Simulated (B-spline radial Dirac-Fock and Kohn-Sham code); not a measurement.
## Am⁵⁹⁺: scattering cross sections and density moments

System: americium as Am⁵⁹⁺, configuration [Ar] 3d10 4s2 4p6.

Input of the calculation (task.json; shells as n, l, electrons):

```json
{"items": [{
  "Z": 95,
  "q": 59,
  "cfg": [[1, 0, 2], [2, 0, 2], [2, 1, 6], [3, 0, 2], [3, 1, 6], [3, 2, 10], [4, 0, 2], [4, 1, 6]],
  "A": 243,
  "rrms": 5.9048,
  "do": ["scatter"],
  "s": [0.0, 0.04, 0.06, 0.07, 0.09, 0.12, 0.15, 0.19, 0.24, 0.3, 0.39, 0.49, 0.62, 0.79, 1.01, 1.28, 1.63, 2.07, 2.64, 3.35, 4.26, 5.42, 6.9],
  "pz": [0, 0.1, 0.14, 0.19, 0.26, 0.37, 0.5, 0.7, 0.96, 1.3, 1.8, 2.5, 3.5, 4.9, 6.7, 9.3, 13.0, 18.0, 25.0, 34.0, 47.0],
  "hv_scatter": [1000, 8047.8, 10000, 17479.3, 30000, 50000, 200000, 500000]
}]}
```

Launch: `python xray_run.py task.json out`

The computed values come from an atomic code on a B-spline grid: relativistic Hartree-Fock (Dirac-Fock) wave functions, averaged over the configuration.

| Item | Value |
| --- | --- |
| Sum of ⟨r⟩ | 5.147 bohr |
| Sum of ⟨r²⟩ | 1.150 bohr² |
| Sum of ⟨1/r⟩ | 707.95 per bohr |
| Langevin diamagnetic susceptibility | -0.911 × 10⁻⁶ cm³/mol |
| Lamb shielding (α²/3)Σ⟨1/r⟩ | 12570 ppm |

Coherent scattering is the Thomson cross section weighted by f₀², without anomalous dispersion; incoherent scattering is Klein-Nishina weighted by S. The Lamb formula is the non-relativistic shielding expression. Electron correlation is left out. A dash stands where the photon energy is too low for the approximation behind that column; near and below the binding energies the other columns are rough too.

```tsv
hν (keV)	coherent (b)	incoherent (b)	incoherent per electron (b)
1	860.8	–	–
8.0478	784.3	–	–
10	747.7	–	–
17.4793	589.9	3.357	0.0932
30	380.7	6.070	0.169
50	211.3	8.743	0.243
200	24.88	11.90	0.331
500	4.858	9.691	0.269
```

Incoherent scattering overtakes coherent scattering between 200 and 500 keV.
